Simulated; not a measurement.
Results of a calculation; reference values are marked as such.
Species: Ru V. Configuration: [Kr] 4d2 5s2 (not the ground configuration).

Level of theory: Dirac Kohn-Sham, PBEsol, spin-unpolarised, spherical densities, point nucleus; open shells are shared between the two j in proportion to 2j + 1 (a radial shooting solver on a logarithmic mesh with Libxc functionals).

Energy parts (eV):
total: -123116.530
kinetic: 128126.651
electron-nucleus: -295403.464
Hartree: 47670.650
exchange-correlation: -3510.367

Orbitals (lengths in bohr, moments of r in powers of bohr; r(max) is where P^2 peaks):
orbital  occ.  eigenvalue (eV)      <r^4>   <1/r>   r(max)  small-component weight
1s1/2       2        -21978.12  5.918e-06   45.86  0.02172                2.58e-02
2s1/2       2        -3216.557   0.001076   10.49   0.1231                5.34e-03
2p1/2       2        -2977.577  0.0007086   10.47  0.09550                5.35e-03
2p3/2       4        -2846.798  0.0008023   9.918  0.09949                5.16e-03
3s1/2       2        -619.7257    0.05313   3.625   0.3618                1.46e-03
3p1/2       2        -527.0908    0.05387   3.528   0.3485                1.41e-03
3p3/2       4        -504.8497    0.05962   3.395   0.3581                1.35e-03
3d3/2       4        -340.9075    0.05794   3.220   0.2990                1.24e-03
3d5/2       6        -336.5648    0.05984   3.185   0.3018                1.23e-03
4s1/2       2        -137.4050      1.807   1.392   0.9043                3.71e-04
4p1/2       2        -108.7721      2.448   1.286   0.9485                3.26e-04
4p3/2       4        -104.9993      2.684   1.249   0.9711                3.14e-04
4d3/2     0.8         -60.5179      6.321   1.014    1.107                2.19e-04
4d5/2     1.2         -59.9998      6.495   1.005    1.115                2.17e-04
5s1/2       2         -43.5347      45.83  0.5839    2.117                9.50e-05
5p1/2       0         -35.6113      70.37  0.5242    2.340                8.01e-05
5p3/2       0         -34.8788      75.45  0.5136    2.386                7.80e-05
6s1/2       0         -20.3261      561.8  0.3107    4.244                3.84e-05

The highest occupied level is 5s1/2 at -43.535 eV. The density falls to 0.001 e/bohr^3 at r = 3.67 bohr.

Timing: the calculation behind this took 0.18 s on one thread of Arm Neoverse N1. The host was shared with other jobs, which can slow a run.
